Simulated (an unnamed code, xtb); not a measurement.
One start relaxed at several levels (xtb for GFN2-xTB, else the unnamed code in def2-TZVPD; correlated levels with the program's default frozen cores; the unnamed code runs restricted): [BH4]−, start shape: square planar.

```xyz
5

B      0.0000     0.0000     0.0000
H     -0.0638     0.8898    -0.8167
H     -1.1485     0.2084     0.3168
H      0.0638    -0.8898     0.8167
H      1.1485    -0.2084    -0.3168
```
Charge -1, spin multiplicity 1.

The start has about D4h symmetry, which a relaxation tends to keep; saddle points are then followed down their imaginary modes, and whether a run stops on one can hang on numerical noise. Bonds are judged by distance (1.2 times the sum of covalent radii, 1.32 for bridging hydrogen, 1.5 where pieces are held stiffly; atoms across a flat four-ring of two O, N, S or halogen bridges, and doubly bridged s-block atoms, are not joined).

```csv
level,first stationary point,lowering from it (kcal/mol),final structure,point group,B–H bonds (Å),lowest mode (cm⁻¹),"rough cost (core-s, shared machine)"
GFN2-xTB,"saddle of order 2, 2626i, 1332i cm⁻¹",113.5,"same bonds, tetrahedral",Td,1.229,1169,-
HF,minimum,0.0,"same bonds, tetrahedral",Td,1.243,1177,4
CAM-B3LYP,minimum,0.0,"same bonds, tetrahedral",Td,1.235,1094,10
MP2,minimum,0.0,"same bonds, tetrahedral",Td,1.236,1096,10
CCSD(T),minimum,0.0,"same bonds, tetrahedral",Td,(withheld),(withheld),80
```

**Question.** Estimate the withheld CCSD(T) entries.

**Answer.** 
- CCSD(T), B–H bonds (Å): 1.241
- CCSD(T), lowest mode (cm⁻¹): 1084

GFN2-xTB: At the first point: The ion is still planar, with stretched B–H bonds. An imaginary wavenumber this large can be a sign of a determinant near an instability or of a near crossing of states, but does not prove it.
HF, CAM-B3LYP, MP2, CCSD(T): The run left the plane of its flat start without a push: numerical noise or an electronic solution of lower symmetry broke it.
